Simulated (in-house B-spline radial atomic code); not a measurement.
RPA and G0W0 for Cn II (Cn+), [Rn] 5f14 6d10 7s1, highest spin, as one setting changes: the radius of a hard wall (bohr). Start: PBE0. A dash marks a level of low quasi-particle weight. Computed with an all-electron radial atomic-structure program (B-spline basis): all electrons, scalar-relativistic (spin-free one-electron X2C), finite nucleus, each spin shell either full or empty, empty states to l = 9 with an (l + 1/2)⁻⁴ tail; G0W0 by contour deformation at full frequency.

The configuration is carried over from the isoelectronic series.

Without the two-electron picture change, the correlation of inner shells comes somewhat too large for so heavy an element.

RPA overbinds a lone outer s electron by self-correlation, and G0W0 tends to as well.

```csv
radius of a hard wall (bohr),mean-field level (eV),G0W0 level (eV),RPA correlation (Eh)
2,92.25,7s up 86.19,-10.884
2.5,22.199,7s up 16.780,-10.815
3,-2.010,7s up -6.784,-10.798
3.5,?,?,?
4,?,?,?
5,-17.816,-,-10.78
6,-18.309,-,-10.775
8,-18.430,-,-10.771
12,-18.434,-,-10.768
```

(1) What belongs in the row for 3.5?

(2) What belongs in the row for 4?

Results:

(1) mean-field level (eV): -11.553; G0W0 level (eV): -; RPA correlation (Eh): -10.792.

(2) mean-field level (eV): -15.638; G0W0 level (eV): -; RPA correlation (Eh): -10.787.

Time and hardware: 9 timed runs behind this took 18 to 28 s of wall time each (median 22 s), on one thread (processor not recorded).
